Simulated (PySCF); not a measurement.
Geometry:
```csv
atom,x (Å),y (Å),z (Å)
Si1,-1.253,-0.192,-0.148
F2,-2.422,0.889,0.112
F3,-1.971,-1.552,-0.636
C4,-0.085,-0.422,1.301
Si5,1.273,0.178,0.156
F6,2.436,-0.908,-0.108
F7,1.999,1.533,0.645
C8,0.104,0.411,-1.292
H9,0.024,-1.459,1.654
H10,-0.285,0.224,2.171
H11,0.304,-0.234,-2.162
H12,-0.008,1.449,-1.643
```

[PySCF 2.14.0 with density-fitted response routines: PBE0-D3(BJ)/def2-SVP geometry; shieldings: GIAO B3LYP/pcSseg-1; in vacuum; one conformer; non-relativistic Hamiltonian; one averaged value for each set of equivalent atoms]

Referencing at the same level of theory: ¹³C and ¹H and ²⁹Si vs TMS; ¹⁹F against CFCl3.

```
         atoms  nucleus  count  δ (ppm)
         C4/C8      ¹³C      2     12.7
H9/H10/H11/H12       ¹H      4        ?
   F2/F3/F6/F7      ¹⁹F      4        ?
       Si1/Si5     ²⁹Si      2     -7.5
```

Fill in the missing shifts.

Answers


- H9/H10/H11/H12: 1.07 ppm, hydrogen on a carbon bonded to 2 Si
- F2/F3/F6/F7: -144.0 ppm, fluorine bonded to Si

Shifts are as computed. Against solution values, carbons near 30 ppm lie about +2 ppm off and those near 130 ppm about +6 ppm. Of 1309 compounds with measured shifts, 239 miss one by over three times the rms of a fit or turn the order of signals round; such compounds aren't used in these exercises. Unscaled 19F shifts against computed CFCl3 carry errors that often reach 10 to 50 ppm.

The B3LYP/pcSseg-1 NMR shielding run behind this (12 atoms in its input) took 23 s (wall time) on one thread of AMD EPYC 7R43, with a peak memory of 1 GiB. The host was shared with other jobs.
